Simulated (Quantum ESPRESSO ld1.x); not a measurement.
ld1.x (Quantum ESPRESSO 7.5) input

```
 &input
    zed=91.2,
    iswitch=1,
    rel=2,
    dft='PBE',
    config='[Rn] 5f2 6d1',
    rel_dist='average',
    lsmall=.true.,
    prefix='ld1',
    max_out_wfc=37,
    file_charge='ld1.rho',
 /
```

Command: `OMP_NUM_THREADS=1 ld1.x < ld1.in > ld1.out`

It prints (banner and zero overlaps left out):

```
     Program LD1 v.7.5 starts

     --------------------------- All-electron run ----------------------------

     dirac relativistic calculation

     atomic number is 91.20
     dft =PBE   lsd =0 sic =0 latt =0  beta=0.20 tr2=1.0E-14
     Exchange-correlation= PBE
                           (   1   4   3   4   0   0   0)
     mesh =2141 r(mesh) = 100.17765 a.u. xmin = -8.00 dx = 0.00800
     1 Ry =  13.60569312 eV, c = 137.03599908

     n l j   nl                  e(Ry)          e(Ha)          e(eV)
     Spin orbit split results
     1 0 0.5 1S 1( 2.00)     -8335.6898     -4167.8449   -113412.8378
     2 0 0.5 2S 1( 2.00)     -1552.4299      -776.2149    -21121.8842
     2 1 0.5 2P 1( 2.00)     -1496.1595      -748.0798    -20356.2873
     2 1 1.5 2P 1( 4.00)     -1226.6204      -613.3102    -16689.0202
     3 0 0.5 3S 1( 2.00)      -391.4906      -195.7453     -5326.5016
     3 1 0.5 3P 1( 2.00)      -366.0135      -183.0068     -4979.8678
     3 1 1.5 3P 1( 4.00)      -304.0517      -152.0258     -4136.8338
     4 0 0.5 4S 1( 2.00)       -99.9924       -49.9962     -1360.4656
     4 1 0.5 4P 1( 2.00)       -88.5621       -44.2811     -1204.9493
     4 1 1.5 4P 1( 4.00)       -72.4826       -36.2413      -986.1765
     3 2 1.5 3D 1( 4.00)      -263.7513      -131.8757     -3588.5198
     3 2 2.5 3D 1( 6.00)      -251.1300      -125.5650     -3416.7980
     5 0 0.5 5S 1( 2.00)       -22.9271       -11.4636      -311.9396
     5 1 0.5 5P 1( 2.00)       -18.5325        -9.2662      -252.1469
     5 1 1.5 5P 1( 4.00)       -14.7794        -7.3897      -201.0837
     4 2 1.5 4D 1( 4.00)       -54.2903       -27.1451      -738.6565
     4 2 2.5 4D 1( 6.00)       -51.3278       -25.6639      -698.3506
     6 0 0.5 6S 1( 2.00)        -4.4917        -2.2458       -61.1125
     5 2 1.5 5D 1( 4.00)        -8.3653        -4.1827      -113.8160
     5 2 2.5 5D 1( 6.00)        -7.8109        -3.9054      -106.2726
     4 3 2.5 4F 1( 6.00)       -27.4414       -13.7207      -373.3586
     4 3 3.5 4F 1( 8.00)       -26.6761       -13.3381      -362.9469
     6 1 0.5 6P 1( 2.00)        -3.2275        -1.6137       -43.9123
     6 1 1.5 6P 1( 4.00)        -2.6041        -1.3020       -35.4305
     5 3 2.5 5F 1( 0.86)        -1.3218        -0.6609       -17.9847
     5 3 3.5 5F 1( 1.14)        -1.2654        -0.6327       -17.2168
     6 2 1.5 6D 1( 0.40)        -1.1899        -0.5949       -16.1889
     6 2 2.5 6D 1( 0.60)        -1.1390        -0.5695       -15.4972
     Averaged results
     1 0     1S 1( 2.00)     -8335.6898     -4167.8449   -113412.8378
     2 0     2S 1( 2.00)     -1552.4299      -776.2149    -21121.8842
     2 1     2P 1( 6.00)     -1316.4667      -658.2334    -17911.4426
     3 0     3S 1( 2.00)      -391.4906      -195.7453     -5326.5016
     3 1     3P 1( 6.00)      -324.7056      -162.3528     -4417.8452
     4 0     4S 1( 2.00)       -99.9924       -49.9962     -1360.4656
     4 1     4P 1( 6.00)       -77.8425       -38.9212     -1059.1008
     3 2     3D 1(10.00)      -256.1786      -128.0893     -3485.4868
     5 0     5S 1( 2.00)       -22.9271       -11.4636      -311.9396
     5 1     5P 1( 6.00)       -16.0304        -8.0152      -218.1048
     4 2     4D 1(10.00)       -52.5128       -26.2564      -714.4730
     6 0     6S 1( 2.00)        -4.4917        -2.2458       -61.1125
     5 2     5D 1(10.00)        -8.0327        -4.0163      -109.2900
     4 3     4F 1(14.00)       -27.0041       -13.5020      -367.4091
     6 1     6P 1( 6.00)        -2.8119        -1.4059       -38.2577
     5 3     5F 1( 2.00)        -1.2896        -0.6448       -17.5459
     6 2     6D 1( 1.00)        -1.1594        -0.5797       -15.7739

     final scf error:  8.0E-15 reached in  38 iterations

     Etot =  -54912.288081 Ry,  -27456.144040 Ha, -747119.740309 eV

     Ekin =   67075.083784 Ry,   33537.541892 Ha,  912603.006165 eV
     Encl = -141459.075442 Ry,  -70729.537721 Ha,-1924648.769925 eV
     Eh   =   20412.935515 Ry,   10206.467757 Ha,  277732.136353 eV
     Exc  =    -941.231938 Ry,    -470.615969 Ha,  -12806.112902 eV
```

Run on one thread of a shared host, so times are rough (Intel(R) Xeon(R) Processor @ 2.60GHz): 1.2 s of CPU time, 1.9 s wall, 38 iterations on 2141 mesh points.
